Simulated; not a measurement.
Reactions of C4H5Cl, SMILES `C#CCCCl`.

Gas-phase electronic energies from the program, PBE0-D4/def2-TZVP geometries. CBS: MP2 limit from def2 TZ/QZ plus the TZ coupled-cluster correction, frozen cores. This one scheme is used for every species. DFT in def2-TZVPP. For Se outer-core shells are correlated without core-valence functions, which leaves a few kJ/mol of doubt a bond. Scalar relativity is left out up to krypton. Each species was taken in one conformer, which may not be the lowest.

```json
{"reaction": "`C#CCCCl` + `COC(=O)O` → `C#CCOC(=O)OC` + `CCl`", "CCSD(T)/CBS(def2) (kcal/mol)": "14.3"}
{"reaction": "`C#CCCCl` + `C=CC(=O)O` → `C#CCOC(=O)C=C` + `CCl`", "CCSD(T)/CBS(def2) (kcal/mol)": "13.6"}
{"reaction": "`C#CCCCl` + H–F → `C#CCCF` + HCl", "CCSD(T)/CBS(def2) (kcal/mol)": "?"}
{"reaction": "`C#CCCCl` + `CCCCC` → `C#CCCCCCCC` + HCl", "CCSD(T)/CBS(def2) (kcal/mol)": "?"}
{"reaction": "`C#CCCCl` + `C=[Se]` → `C#CC=[Se]` + `CCCl`", "CCSD(T)/CBS(def2) (kcal/mol)": "?"}
{"reaction": "`C#CCCCl` + `O[SiH3]` → `[SiH3]OCCCl` + `C#C`", "CCSD(T)/CBS(def2) (kcal/mol)": "15.3"}
{"reaction": "`C#CCCCl` + `C[SiH2]F` → `C[SiH](F)CCl` + `C#CC`", "CCSD(T)/CBS(def2) (kcal/mol)": "-8.7"}
{"reaction": "`C#CCCCl` + `CBC=S` → `CB(C=S)CCl` + `C#CC`", "CCSD(T)/CBS(def2) (kcal/mol)": "-10.7"}
{"reaction": "`C#CCCCl` + `O[SiH2]F` → `C#CO[SiH2]F` + `CCCl`", "CCSD(T)/CBS(def2) (kcal/mol)": "20.5"}
{"reaction": "`C#CCCCl` + `CCO` → `CCOCCCl` + `C#C`", "CCSD(T)/CBS(def2) (kcal/mol)": "12.3"}
```

Fill in the missing values. (Best estimate.)

The program gave: `C#CCCCl` + H–F → `C#CCCF` + HCl: +7.0 kcal/mol; `C#CCCCl` + `CCCCC` → `C#CCCCCCCC` + HCl: -5.2 kcal/mol; `C#CCCCl` + `C=[Se]` → `C#CC=[Se]` + `CCCl`: -5.3 kcal/mol.

Largest T1 diagnostic: 0.019, for `CBC=S`.

Wall times of runs on species here (2 to 25 atoms): PBE0-D4/def2-TZVPP single point (26 runs), 0.15 to 11 s each on 2 to 4 threads, plus one NVIDIA H100 GPU for 5 of the runs; PBE0-D4/def2-TZVP vibrational analysis (19 runs), 1.2 s to 4.4 min each on 2 to 4 threads, plus one NVIDIA H100 GPU for one of the runs. They ran on various AMD EPYC, Arm Neoverse and Intel Xeon processors (where recorded). Some hosts and some GPUs were shared, so the times are rough. The program was a development build.
